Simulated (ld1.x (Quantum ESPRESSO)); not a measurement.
## Pseudopotential generation for plutonium (Pu): TM, PBE, scalar-relativistic.

plutonium, norm-conserving Troullier–Martins (Kleinman–Bylander form), made with ld1.x (Quantum ESPRESSO) 7.5 (PBE, scalar-relativistic). Core [Xe] 4f14 5d10, reference 5f6 6s2 6p6 6d0 7s0 7p0 (charge +2). Waves: 6s (bound): rc 1.45 bohr; 6p (bound): rc 2.95 bohr; 5f (bound): rc 1.80 bohr; 6d (bound, empty): rc 2.25 bohr. Local part: the d channel. Core correction: none.

All-electron outer shells of the reference configuration (PBE, scalar-relativistic, ld1.x):

```json
{"shell": "5p", "level (eV)": "-236.20", "outermost node (bohr)": "0.39", "outermost maximum (bohr)": "0.67"}
{"shell": "5d", "level (eV)": "-119.20", "outermost node (bohr)": "0.41", "outermost maximum (bohr)": "0.76"}
{"shell": "6s", "level (eV)": "-62.41", "outermost node (bohr)": "0.75", "outermost maximum (bohr)": "1.29"}
{"shell": "6p", "level (eV)": "-35.74", "outermost node (bohr)": "0.85", "outermost maximum (bohr)": "1.56"}
{"shell": "5f", "level (eV)": "-15.21", "outermost node (bohr)": "0.42", "outermost maximum (bohr)": "0.99"}
{"shell": "7s", "level (eV)": "-14.60", "outermost node (bohr)": "1.68", "outermost maximum (bohr)": "3.18"}
{"shell": "6d", "level (eV)": "-13.14", "outermost node (bohr)": "1.03", "outermost maximum (bohr)": "2.27"}
{"shell": "7p", "level (eV)": "-9.71", "outermost node (bohr)": "2.11", "outermost maximum (bohr)": "4.08"}
```

Calculated quality:

| Quantity | Value |
| --- | --- |
| Cutoffs needed | 100 Ry and 110 Ry (the cutoffs (Ry, on a coarse ladder) from which the occupation-weighted sum of valence levels, in a spherical-Bessel basis at the reference potential, stays within 10 and 1 mRy of its value at 400 Ry) |
| Ghost test | no extra level below or beside the all-electron valence levels (s, p, f, d tested) (spherical-Bessel basis up to 400 Ry, 20 bohr box) |
| Largest excitation error | +954 meV (all-electron minus pseudo) for 5f5 6s2 6p6 6d0 7s2 7p0, out of 7 test configurations |

Generation and tests took about 3 s on one core of a shared server CPU.
